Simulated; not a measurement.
Consider the ligand exchange at the Si–S bond: `CCS[Si](O)(O)O` + `CCO` → `CCO[Si](O)(O)O` + `CCS`.

Gas-phase electronic energies from the program, PBE0-D4/def2-TZVP geometries. CCSD(T)/CBS is the MP2 limit (def2-TZVPP, def2-QZVPP) plus CCSD(T) − MP2 in def2-TZVPP, frozen cores. Functionals use def2-TZVPP. B3LYP here is the variant with VWN-RPA as its local correlation; programs differ in this. One conformer a species, not always the lowest.

| level | ΔE (kcal/mol) |
| --- | --- |
| PBE-D4 | -9.5 |
| B3LYP-D4 | -13.4 |

(1) What does CCSD(T)/CBS give? (Estimate.)

Largest T1 diagnostic among the species: 0.011.

Answers

(1) The calculation gave: -13.4 kcal/mol. The listed levels differ from it by 3.9, 0.0 kcal/mol.

From PBE to PBE0 (25 % exact exchange), in def2-TZVPP and without D4, ΔE moves by −1.4 kcal/mol. The D4 term adds +1.2 kcal/mol with B3LYP and +0.6 kcal/mol with PBE0; it sums over pairs of atoms, weighted by their polarisabilities, and B3LYP, whose exchange is more repulsive, gets the larger term.

CCSD(T)/CBS has its own doubt, a few kJ/mol and more with outer-core shells, so smaller differences from it don't rank the levels.

Wall times of runs on species here: PBE0-D4/def2-TZVP vibrational analysis (2 runs), 50 to 63 s each. They ran on 2 to 4 threads of Intel Xeon Platinum 8259CL (where recorded). Some shared hosts; development build.
